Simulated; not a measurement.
Reactions of `F[CH2][InH][SiH3]`.

Gas-phase electronic energies from the program, PBE0-D4/def2-TZVP geometries. CCSD(T)/CBS is the MP2 limit (def2-TZVPP, def2-QZVPP) plus CCSD(T) − MP2 in def2-TZVPP, frozen cores. This one scheme is used for every species. Triplets are unrestricted, without spin–orbit coupling. def2 core potentials past Kr. For Br, In outer-core shells are correlated without core-valence functions, which leaves a few kJ/mol of doubt a bond. Scalar relativity is left out up to krypton. Each species was taken in one conformer, which may not be the lowest. Close contacts that the SMILES don't draw, and that count in the energies: H···Al 1.90 Å in `C[Si]1([SiH3])[BH][AlH]1`.

**Question.** Order these by ΔE at CCSD(T)/CBS, lowest first. (Best estimate.)
A. `F[CH2][InH][SiH3]` + `CO[SiH](O)F` → `F[CH2][InH][F]` + `CO[SiH](O)[SiH3]`
B. `F[CH2][InH][SiH3]` + CH₄ → `[CH3][InH][CH2]F` + SiH₄
C. `F[CH2][InH][SiH3]` → `[CH3][In]([F])[SiH3]`
D. `F[CH2][InH][SiH3]` + `C[SiH]1[BH][AlH]1` → `C[Si]1([SiH3])[BH][AlH]1` + `F[CH2][InH2]`
E. `F[CH2][InH][SiH3]` → `F[CH2][InH2]` + `[SiH2]`
F. `F[CH2][InH][SiH3]` + `[CH2]1O[SiH2][AlH]1` → `[SiH3][SiH]1O[CH2][AlH]1` + `F[CH2][InH2]`
G. `F[CH2][InH][SiH3]` + HBr → `[SiH3]Br` + `F[CH2][InH2]`
H. `F[CH2][InH][SiH3]` → `[CH2]` (triplet) + `[F][InH][SiH3]`

**Answer.** C (-2.19 eV), G (-0.60 eV), D (-0.20 eV), F (+0.29 eV), B (+0.53 eV), A (+1.26 eV), H (+2.68 eV), E (+2.80 eV).

Largest T1 diagnostic: 0.016, for `[F][InH][SiH3]`.

Wall-clock times of runs on species here (2 to 13 atoms): PBE0-D4/def2-TZVPP single point (18 runs), 0.25 to 7.5 s each; PBE0-D4/def2-TZVP vibrational analysis (15 runs), 0.9 s to 4.1 min each. They ran on 2 to 4 threads of various AMD EPYC, Arm Neoverse and Intel Xeon processors (where recorded). Some hosts were shared, so the times are rough. The program was a development build.
